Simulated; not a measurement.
A set of 12 reactions (group exchange), with CCSD(T)/CBS values in kJ/mol:

| reaction | ΔE |
| --- | --- |
| `[CH3][GeH]([NH2])[OH]` + `BO` → `[CH3][GeH]([OH])[BH]O` + NH₃ | 38.0 |
| `[F][GeH2][CH2]Cl` + `[SiH3][SiH3]` → `[F][GeH2][SiH2][SiH3]` + `CCl` | -35.9 |
| `BC(=C)C` + `[SiH3][SbH2]` → `[BH2][SbH][SiH3]` + `C=CC` | 0.8 |
| `[F][In]([F])[F]` + `C#CCCCC` → `C#[C][In]([F])[F]` + `CCCCF` | 67.8 |
| `C[Se]BF` + `FC(F)F` → `C[Se]C(F)(F)F` + `BF` | 130.7 |
| `[BH]` + `ClCC(Cl)Cl` → `[B]Cl` + `ClCCCl` | -258.8 |
| `F[SiH](S)[GeH3]` + `CF` → `FC[SiH](F)S` + GeH₄ | 28.4 |
| `[OH][Nb]([F])(=[S])[Cl]` + CH₄ → `[CH3][Nb]([OH])([F])=[S]` + HCl | 168.4 |
| `C[S][AlH][CH2]F` + `CC[NH][GeH3]` → `C[S][AlH][GeH3]` + `CCNCF` | -36.0 |
| `BN=CC` + `C=N[SiH2]Br` → `B[SiH](Br)N=C` + `CC=N` | 128.7 |
| `[GeH3][SiH2][GeH2][SiH2][GeH2][GeH3]` + `[SiH3][GeH3]` → `[SiH3][GeH2][SiH2][GeH2][GeH3]` + `[GeH3][SiH2][GeH3]` | 3.8 |
| `S[SiH2][SnH3]` + CH₄ → `[CH3][SnH3]` + `[SiH3]S` | 50.4 |

Isolated molecules relaxed with PBE0-D4/def2-TZVP; ΔE leaves out vibrations. CCSD(T)/CBS adds triple-zeta CCSD(T) − MP2 to the extrapolated MP2 energy (def2 sets, frozen cores). This one scheme is used for every species. DFT in def2-TZVPP. Elements past krypton have def2 core potentials. For Br, Ge, In, Nb, Sb, Se, Sn outer-core shells are correlated without core-valence functions, which leaves a few kJ/mol of doubt a bond. Scalar relativity is left out up to krypton. Each species was taken in one conformer, which may not be the lowest. Close contacts that the SMILES don't draw, and that count in the energies: Br···B 2.40 Å in `B[SiH](Br)N=C`.

(1) Give the mean, mean absolute and largest difference (level minus CCSD(T)/CBS, kJ/mol) for: r2SCAN-D4, PBE0-D4, ωB97X-V, ωB97M-V, r2SCAN, PBE0, MP2/def2-TZVPP, SCS-MP2/def2-TZVPP, HF/def2-QZVPP, MP2/def2-QZVPP, SCS-MP2/def2-QZVPP, HF/CBS(def2), MP2/CBS(def2), CCSD/CBS(def2). (Best estimate.)

The largest T1 diagnostic in the set is 0.023, for `[CH3][Nb]([OH])([F])=[S]` (customary mark 0.02).

CCSD(T)/CBS is a level of theory with its own doubt, and the functionals carry their triple-zeta basis error, so these figures describe this set and don't rank the functionals.

Answers

(1) The calculation gave: 
```csv
level,mean,mean absolute,largest
r2SCAN-D4,-1.4,5.7,-21.3
PBE0-D4,-1.9,5.8,-12.7
ωB97X-V,-0.9,3.0,-8.1
ωB97M-V,-1.3,3.4,-8.2
r2SCAN,-1.6,5.8,-22.5
PBE0,-2.5,6.0,-16.1
MP2/def2-TZVPP,2.2,4.5,13.8
SCS-MP2/def2-TZVPP,2.3,5.0,9.8
HF/def2-QZVPP,3.7,9.8,31.5
MP2/def2-QZVPP,2.9,4.5,14.3
SCS-MP2/def2-QZVPP,3.0,4.7,10.5
HF/CBS(def2),3.7,9.8,31.7
MP2/CBS(def2),3.2,4.3,14.3
CCSD/CBS(def2),0.3,1.6,4.6
```

Wall-clock times of runs on species here (2 to 20 atoms): PBE0-D4/def2-TZVPP single point (47 runs), 0.2 to 5.5 s each on 2 to 6 threads, plus one NVIDIA H100 GPU for 3 of the runs; wB97X-V/def2-TZVPP single point (47 runs), 0.46 to 17 s each on 2 to 6 threads, plus one NVIDIA H100 GPU for 3 of the runs; MP2/def2-QZVPP single point (34 runs), 4.7 to 45 s each on 2 to 6 threads, plus one NVIDIA H100 GPU for 4 of the runs; PBE0-D4/def2-TZVP vibrational analysis (38 runs), 1.5 s to 3.5 min each on 2 to 4 threads, plus one NVIDIA H100 GPU for 2 of the runs. They ran on various AMD EPYC, Arm Neoverse and Intel Xeon processors (where recorded). Some hosts and some GPUs were shared, and the program was a development build.
